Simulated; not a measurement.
Consider the substitution at a C–O bond: `C[SiH2]OCN` + `NBO` → `NBOCN` + `C[SiH2]O`.

Program: an electronic-structure code. Geometries: PBE0-D4/def2-TZVP. ΔE: electronic, gas phase. CCSD(T)/CBS adds triple-zeta CCSD(T) − MP2 to the extrapolated MP2 energy (def2 sets, frozen cores). This one scheme is used for every species. DFT in def2-TZVPP. One conformer a species, not always the lowest.

`C[SiH2]OCN`:

Cartesian coordinates in Å:
```
C -2.034 0.069 -1.059
Si -0.420 0.984 -0.882
O 0.820 0.003 -0.426
C 0.935 -0.556 0.859
N 2.312 -0.845 1.121
H -2.819 0.749 -1.400
H -1.947 -0.742 -1.786
H -2.355 -0.359 -0.105
H -0.587 2.068 0.132
H -0.005 1.571 -2.180
H 0.478 0.138 1.588
H 0.380 -1.502 0.906
H 2.827 -0.021 1.402
H 2.415 -1.557 1.830
```

`NBO`:

```xyz
7

N    -1.036   -0.250   -0.075
B     0.312    0.091   -0.213
O     1.082    0.207    0.915
H    -1.465   -0.414    0.821
H    -1.653   -0.351   -0.858
H     0.773    0.275   -1.308
H     1.988    0.443    0.718
```

`NBOCN`:

Z-matrix (Å, degrees):
```
C
N 1 1.439
O 1 1.405 2 110.4
H 1 1.096 2 107.7 3 120.9
H 1 1.097 2 114.2 3 -118.6
H 2 1.012 1 111.7 3 77.2
H 2 1.011 1 111.4 3 -161.1
B 3 1.369 1 119.2 2 79.2
N 8 1.398 3 118.7 1 -172.7
H 8 1.201 3 121.1 1 9.3
H 9 1.003 8 122.6 3 -177.9
H 9 1.006 8 122.7 3 2.5
```

`C[SiH2]O`:

Z-matrix (Å, degrees):
```
C
Si 1 1.863
H 1 1.093 2 111.0
H 1 1.094 2 110.2 3 119.8
H 1 1.093 2 111.5 3 -120.7
O 2 1.652 1 112.6 3 57.7
H 2 1.492 1 108.9 3 -179.5
H 2 1.483 1 110.6 3 -59.4
H 6 0.957 2 117.7 1 68.6
```

**Question.** Is it downhill or uphill in electronic energy at CCSD(T)/CBS, and by how much? (Best estimate.)

**Answer.** The program gave: Downhill: ΔE = -5.5 kJ/mol.

**Question.** What do these levels give: revPBE-D4, PBE0-D4, r2SCANh-D4, r2SCAN0-D4, B2PLYP, PBE-QIDH, PBE0, r2SCAN0, RPA@PBE/def2-TZVPP, CCSD(T)/def2-SVP, CCSD(T)/def2-TZVPP, HF/def2-QZVPP? (Best estimate.)

**Answer.** Computed: revPBE-D4 -2.2, PBE0-D4 -3.6, r2SCANh-D4 -4.4, r2SCAN0-D4 -4.6, B2PLYP -5.7, PBE-QIDH -5.3, PBE0 -4.8, r2SCAN0 -5.1, RPA@PBE/def2-TZVPP -6.1, CCSD(T)/def2-SVP -3.5, CCSD(T)/def2-TZVPP -5.9, HF/def2-QZVPP -6.5 kJ/mol.

Largest T1 diagnostic among the species: 0.012.

Leaving LDA and LC-ωPBE aside and taking each functional with its dispersion term where it has one, the values spread over 3.6 kJ/mol, from B2PLYP to revPBE-D4.

Wall-clock times of runs on species here (7 to 14 atoms): revPBE-D4/def2-TZVPP single point (4 runs), 1.8 to 3.1 s each on 2 to 4 threads; PBE0-D4/def2-TZVPP single point (4 runs), 1.8 to 2.6 s each on 2 to 4 threads; r2SCAN0-D4/def2-TZVPP single point (4 runs), 2.6 to 4.3 s each on 2 to 4 threads; CCSD(T)/def2-QZVPP single point (2 runs), 6.5 to 12 s each on one NVIDIA H100 GPU, with 2 threads; PBE0-D4/def2-TZVP relaxation (4 runs), 15 to 88 s each on 2 to 4 threads; PBE0-D4/def2-TZVP vibrational analysis (4 runs), 62 s to 3.2 min each on 2 to 4 threads. They ran on Arm Neoverse V1 or Intel Xeon Platinum 8488C (where recorded). Some hosts and some GPUs were shared, so the times are rough. The program was a development build.
